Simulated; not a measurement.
The numbers below are computed, except where a source is named.
Initial-state core-level shifts of the nobelium ion No+ when its valence configuration changes from [Rn] 5f14 7s1. Code: a radial shooting solver on a logarithmic mesh with Libxc functionals. Model: scalar-relativistic Kohn-Sham, r2SCAN, spin-polarised, spherical densities, finite nucleus; open shells are filled with parallel spins first (spin-orbit coupling, left out, can overturn this in heavy ions); meta-GGA in the generalised Kohn-Sham scheme; Fermi nuclear charge, rms radius 5.9 fm (estimated from 0.836 A^(1/3) + 0.57 fm). Shifts are changes of the shell-averaged eigenvalues in eV (positive: less bound); the change of the density at the nucleus, which sets a Mossbauer isomer shift, is in e/bohr^3, on a base of 1.636e+07.

\begin{tabular}{lrrrrr}
valence & 2s & 4p & 4f & 5p & density at nucleus \\ \hline
5f12 6d2 7s1 & -12.417 & -13.018 & -13.084 & -12.491 & +548 \\
5f13 6d1 7s1 & -6.195 & -6.479 & -6.508 & -6.271 & +259 \\
5f14 6d0.5 7s0.5 & +0.383 & +0.379 & +0.378 & +0.390 & -191 \\
5f12 6d2.5 7s0.5 & -11.690 & -12.300 & -12.367 & -11.767 & +281 \\
5f13 7s2 & -7.650 & -7.917 & -7.944 & -7.723 & +727 \\
5f11 6d2 7s2 & -20.792 & -21.709 & -21.814 & -20.746 & +1389 \\
5f14 7p1 & -1.890 & -1.880 & -1.879 & -1.890 & -382 \\
5f14 6d1 & +0.733 & +0.727 & +0.726 & +0.746 & -378 \\
5f14 6d0.5 7p0.5 & -0.568 & -0.568 & -0.568 & -0.563 & -382 \\
\end{tabular}

Cost: 10 timed runs behind this took 0.41 to 0.47 s of wall time each (median 0.45 s), on one thread (processor not recorded).
